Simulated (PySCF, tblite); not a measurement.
Species: C8H11N.
Numbering: `[CH3:1][NH:2][CH2:3][c:4]1[cH:5][cH:6][cH:7][cH:8][cH:9]1` (hydrogens: H10, H11, H12 on C1; H13 on N2; H14, H15 on C3; H16 on C5; H17 on C6; H18 on C7; H19 on C8; H20 on C9)

Structure optimised with GFN2-xTB, isolated species.

(1) List the bond lengths, angles and torsions at this level.

Results:

(1) 
```csv
bond,length (Å),order
C1–N2,1.446,single
N2–C3,1.456,single
C3–C4,1.503,single
"C4–C5, C4–C9",1.389,aromatic
"C5–C6, C8–C9",1.384,aromatic
"C6–C7, C7–C8",1.385,aromatic
"C1–H10, C1–H12",1.089,single
C1–H11,1.102,single
N2–H13,1.017,single
C3–H14,1.096,single
C3–H15,1.106,single
"C5–H16, C9–H20",1.080,single
"C6–H17, C8–H19",1.081,single
C7–H18,1.080,single
```

Bonds in one row agree within 0.01 Å and their mean is given. Orders are formal, as drawn. A selection of angles:
```csv
angle,degrees
N2–C1–H10,108.6
N2–C1–H11,113.5
H10–C1–H11,108.2
H10–C1–H12,108.7
C1–N2–C3,112.8
C1–N2–H13,109.8
C3–N2–H13,109.0
N2–C3–C4,109.8
N2–C3–H14,107.1
N2–C3–H15,112.3
C4–C3–H14,110.0
H14–C3–H15,107.7
C3–C4–C5,119.8
C3–C4–C9,121.1
C5–C4–C9,119.0
C4–C5–C6,120.5
C4–C5–H16,119.0
C6–C5–H16,120.5
C5–C6–C7,120.1
C5–C6–H17,119.9
C7–C6–H17,120.0
C6–C7–C8,119.8
C6–C7–H18,120.1
C8–C9–H20,119.7
C4–C9–C8,120.6
```

Torsions: C1–N2–C3–C4 176° (antiperiplanar); N2–C3–C4–C5 64° (synclinal). The mirror-image conformer, all signs reversed, is as good.

N2 (secondary amine nitrogen) is pyramidal (angles 112.8°, 109.8° and 109.0°, sum 331.7°, 0.40 Å off the plane of its three neighbours). The C–C distances run from 1.383 Å (C5–C6, aromatic) to 1.503 Å (C3–C4, drawn single), a spread of 0.120 Å. The 6-membered ring C4–C5–C6–C7–C8–C9 has internal angles of 119.0° to 120.6° (sum 720°, against 720° for a flat polygon); it is planar, 0.00 Å rms from its mean plane, widest ring torsion 0°. Of the pairs four or more bonds apart, H15···H20 is among the closest relative to their van der Waals radii: 2.35 Å, 98 % of the sum of Bondi's values.

Point group: C1 (no symmetry element, even within 0.4 Å). Its lowest GFN2-xTB frequency is 11i cm⁻¹, too small to tell a flat minimum from a shallow saddle. The numbers are those of one conformer. 2 starts were optimised and ended at 0.00 and 0.10 kcal/mol (GFN2-xTB); the lowest of these is shown.

These are computed values.

Run time: one of the runs behind this, the PBE0/pcSseg-1 NMR shielding run (20 atoms in its input), took 40 s of wall time on one thread (processor not recorded).
